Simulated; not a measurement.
Reactions of C4H11P, SMILES `CC(C)(C)P`.

Gas-phase electronic energies from the program, PBE0-D4/def2-TZVP geometries. CBS: MP2 limit from def2 TZ/QZ plus the TZ coupled-cluster correction, frozen cores. Functionals use def2-TZVPP. def2 core potentials past Kr. For Se, Sn, Te outer-core shells are correlated without core-valence functions, which leaves a few kJ/mol of doubt a bond. Scalar relativity is left out up to krypton. Each species was taken in one conformer, which may not be the lowest.

```tsv
reaction	CCSD(T)/CBS(def2) (kcal/mol)
`CC(C)(C)P` + `O=CO[SiH3]` → `[SiH3]OP` + `CC(C)(C)C=O`	?
`CC(C)(C)P` + `BN=C=O` → `O=C=NP` + `BC(C)(C)C`	?
`CC(C)(C)P` + `[SiH3][SeH]` → `P[SiH2][SeH]` + `CC(C)C`	-12.6
`CC(C)(C)P` + `CN[SiH3]` → `CN([SiH3])P` + `CC(C)C`	-2.7
`CC(C)(C)P` + `CS[CH2][SnH3]` → `PS[CH2][SnH3]` + `CC(C)(C)C`	-11.6
`CC(C)(C)P` + `N=C(O)O` → `OC(O)=NP` + `CC(C)C`	?
`CC(C)(C)P` + `NC(F)S` → `FC(S)NP` + `CC(C)C`	-3.3
`CC(C)(C)P` + `N[SiH2]F` → `F[SiH2]NP` + `CC(C)C`	-1.1
`CC(C)(C)P` → `C=P(C)(C)C`	18.0
`CC(C)(C)P` + H₂Te → `P[TeH]` + `CC(C)C`	-14.7
```

(1) Fill in the missing values. (An estimate is asked.)

Largest T1 diagnostic: 0.017, for `BN=C=O`.

Answers

(1) The program gave: `CC(C)(C)P` + `O=CO[SiH3]` → `[SiH3]OP` + `CC(C)(C)C=O`: +2.9 kcal/mol; `CC(C)(C)P` + `BN=C=O` → `O=C=NP` + `BC(C)(C)C`: +24.8 kcal/mol; `CC(C)(C)P` + `N=C(O)O` → `OC(O)=NP` + `CC(C)C`: -3.3 kcal/mol.

Wall-clock times of runs on species here: PBE0-D4/def2-TZVP vibrational analysis (22 runs), 1.5 s to 4.5 min each. They ran on 2 to 4 threads of various AMD EPYC, Arm Neoverse and Intel Xeon processors (where recorded), plus one NVIDIA H100 GPU for 2 of the runs. Some shared hosts and GPUs; development build.
